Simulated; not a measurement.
Values are calculated unless marked as measured or tabulated.
Species: Li2+. Configuration: 1s1.

Code: a radial shooting solver on a logarithmic mesh with Libxc functionals. Model: non-relativistic Kohn-Sham, PBE, spin-polarised, spherical densities, point nucleus; open shells are filled with parallel spins first.

Energy parts (eV):
| part | energy |
|---|---|
| total | -122.105 |
| kinetic | 121.938 |
| electron-nucleus | -244.370 |
| Hartree | 25.344 |
| exchange-correlation | -25.018 |

Orbitals (lengths in bohr, moments of r in powers of bohr; r(max) is where P^2 peaks; r(90%) holds 90 % of the orbital's charge):
| orbital | occ. | eigenvalue (eV) | <1/r> | r(90%) | r(max) | <r> |
|---|---|---|---|---|---|---|
| 1s up | 1 | -103.6770 | 2.993 | 0.900 | 0.3314 | 0.5047 |

The highest occupied level is 1s up at -103.68 eV. The density falls to 0.001 e/bohr^3 at r = 1.53 bohr. Virial ratio -V/T = 2.00137. The electron density at the nucleus is 8.701 e/bohr^3. For comparison, the ionisation energy in NIST's Atomic Spectra Database is 122.45 eV (theoretical). In exact Kohn-Sham theory the highest level is minus the ionisation energy, but local and semilocal functionals leave it too shallow, through self-interaction and a potential that decays too fast; potentials with the right tail come closer. Summed over all electrons, <r^2> = 0.3420 bohr^2, which gives a Langevin (diamagnetic) susceptibility term of -0.271 x 10^-6 cm^3/mol. The spin density at the nucleus is 8.701 e/bohr^3 (1s 8.701), a Fermi contact field of 456 T. Spin moment in Bohr magnetons: 1.

Run time: the calculation behind this took 0.05 s of wall time on one thread of Arm Neoverse N1. The host was shared with other jobs, which can slow a run.
